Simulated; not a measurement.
Fl0.1+, 113.9 electrons, occupied as [Rn] 5f14 6d10 7s2 7p1.9 (fractional occupations, a model configuration). All-electron calculation, scalar-relativistic Kohn-Sham, PBE, spin-unpolarised, spherical densities, finite nucleus; Fermi nuclear charge, rms radius 6.1 fm (estimated from 0.836 A^(1/3) + 0.57 fm). Program: a radial shooting solver on a logarithmic mesh with Libxc functionals.

Normalised radial functions P(r) = r R(r), r in bohr:

r               6s       6p
0.0009876   0.1647   0.0068
0.001371    0.1855   0.0111
0.001888    0.2020   0.0178
0.002621    0.2102   0.0286
0.003638    0.2026   0.0456
0.005011    0.1711   0.0703
0.006956    0.1049   0.1065
0.009579    0.0030   0.1527
0.0133     -0.1295   0.2055
0.01831    -0.2494   0.2448
0.02542    -0.2899   0.2371
0.03501    -0.1696   0.1388
0.0486      0.1210  -0.0687
0.06692     0.3823  -0.2857
0.0929      0.2861  -0.3006
0.1279     -0.2278   0.0323
0.1776     -0.5482   0.4300
0.2465      0.0210   0.2491
0.3395      0.7452  -0.4325
0.4713      0.2720  -0.5673
0.6491     -0.9309   0.2870
0.901      -1.2883   1.0929
1.241      -0.7228   1.0071
1.723      -0.1929   0.4706
2.372      -0.0248   0.1226
3.293      -0.0012   0.0153
4.535      0.0000   0.0008
6.295      0.0000   0.0000
8.669      0.0000   0.0000
12.03      0.0000   0.0000

6s: eigenvalue -163.06 eV, 5 radial nodes at r = 0.00966, 0.0430, 0.113, 0.245, 0.507 bohr, <r> = 0.883 bohr, 90 % of the charge inside 1.24 bohr. 6p: eigenvalue -78.198 eV, 4 radial nodes at r = 0.0442, 0.125, 0.279, 0.594 bohr, <r> = 1.11 bohr, 90 % of the charge inside 1.57 bohr.

The run behind this took 0.2 s on one thread (processor not recorded).
